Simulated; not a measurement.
Compare A (`OC(O)=C[SiH3]`) with its isomer B (`C=C[SiH](O)O`).

Program: an electronic-structure code. Geometries: PBE0-D4/def2-TZVP. ΔE: electronic, gas phase. CCSD(T)/CBS adds triple-zeta CCSD(T) − MP2 to the extrapolated MP2 energy (def2 sets, frozen cores). Functionals use def2-TZVPP. B3LYP here is the variant with VWN-RPA as its local correlation; programs differ in this. Each species was taken in one conformer, which may not be the lowest.

A:

Z-matrix (Å, degrees):
```
Si
C 1 1.842
H 1 1.489 2 112.5
H 1 1.489 2 112.5 3 -121.4
H 1 1.488 2 108.0 3 119.3
C 2 1.338 1 123.0 3 60.8
H 2 1.084 1 119.8 3 -119.2
O 6 1.349 2 126.9 1 -179.9
O 6 1.337 2 122.6 1 0.1
H 8 0.962 6 109.1 2 0.2
H 9 0.963 6 108.8 2 -179.7
```

B:

```xyz
11

C     1.104    0.387    1.472
C    -0.153    0.223    1.065
Si   -0.603   -0.464   -0.593
O     0.834   -0.709   -1.355
O    -1.604    0.548   -1.417
H     1.347    0.800    2.447
H     1.942    0.110    0.839
H    -0.956    0.515    1.740
H    -1.384   -1.721   -0.519
H     0.811   -1.157   -2.201
H    -1.338    1.467   -1.477
```

Q: Which is lower in electronic energy at CCSD(T)/CBS, and by how much? (Estimate.)

A: The calculation gave: B, by 298.3 kJ/mol.

Q: Give E(B) − E(A) in kJ/mol with B3LYP, PBE-D4, ωB97M-V, CCSD/def2-TZVPP, BLYP-D4, CCSD(T)/def2-TZVPP, HF/def2-TZVPP. (Estimate.)

A: Computed: B3LYP -278.4, PBE-D4 -252.3, ωB97M-V -281.5, CCSD/def2-TZVPP -294.2, BLYP-D4 -273.0, CCSD(T)/def2-TZVPP -290.7, HF/def2-TZVPP -295.6. None reverses the order clearly.

Q: Does the order hold for the free energy at 298.15 K (harmonic terms from PBE0-D4)? (Estimate.)

A: Computed: Yes: G(B) − G(A) = -287.7 kJ/mol, for one conformer each. Modes under 60 cm⁻¹, often nearly free rotors, make the harmonic entropy too high.

Largest T1 diagnostic: 0.013.

Leaving LDA and LC-ωPBE aside and taking each functional with its dispersion term where it has one, the values, not all of them listed here, spread over 38.9 kJ/mol, from BHLYP-D4 to PBE-D4. LDA lies +13.4 kJ/mol from PBE without D4. From r2SCAN to r2SCAN0 (25 % exact exchange), in def2-TZVPP and without D4, E(B) − E(A) moves by −5.8 kJ/mol.

Wall-clock times of runs on species here (11 atoms): BLYP-D4/def2-TZVPP single point (2 runs), 1.8 to 2.1 s each; LC-wPBE/def2-TZVPP single point, 2.5 s; BHLYP-D4/def2-TZVPP single point (2 runs), 2.7 to 3 s each; B97M-V/def2-TZVPP single point (2 runs), 7.5 to 8 s each; PBE0-D4/def2-TZVP relaxation (2 runs), 18 to 29 s each; CCSD(T)/def2-TZVPP single point (2 runs), 2.3 to 2.7 min each. They ran on 4 threads of Arm Neoverse V2. The hosts were shared with other jobs. The program was a development build.
